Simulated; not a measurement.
```xyz
17

C    -0.793   -2.490    0.389
C    -0.314   -1.098    0.109
C     0.414   -0.803   -1.034
C     0.854    0.492   -1.284
C     0.568    1.502   -0.390
O     0.952    2.806   -0.541
C    -0.163    1.223    0.766
O    -0.447    2.208    1.648
C    -0.595   -0.067    1.004
H    -0.487   -3.178   -0.400
H    -1.884   -2.528    0.462
H    -0.394   -2.866    1.335
H     0.644   -1.589   -1.744
H     1.423    0.713   -2.183
H     1.447    2.907   -1.357
H    -0.065    3.027    1.310
H    -1.161   -0.257    1.910
```

Total charge 0; spin multiplicity 1.

Question: List the CAM-B3LYP/def2-TZVPP orbital energies in eV. (An estimate is asked.)

Answer: The calculation gave: Occupied: -523.61, -523.10, -280.45, -280.39, -278.94, -278.93, -278.64, -278.60, -278.57, -31.74, -30.88, -25.61, -23.16, -22.47, -20.86, -19.28, -18.58, -17.07, -16.38, -15.12, -14.42, -14.00, -13.77, -13.15, -13.14, -12.64, -12.16, -11.95, -11.51, -11.11, -10.67, -8.07, -7.27. Lowest empty: 0.99, 1.51, 1.59, 2.36, 2.61, 3.21, 3.69, 4.00.
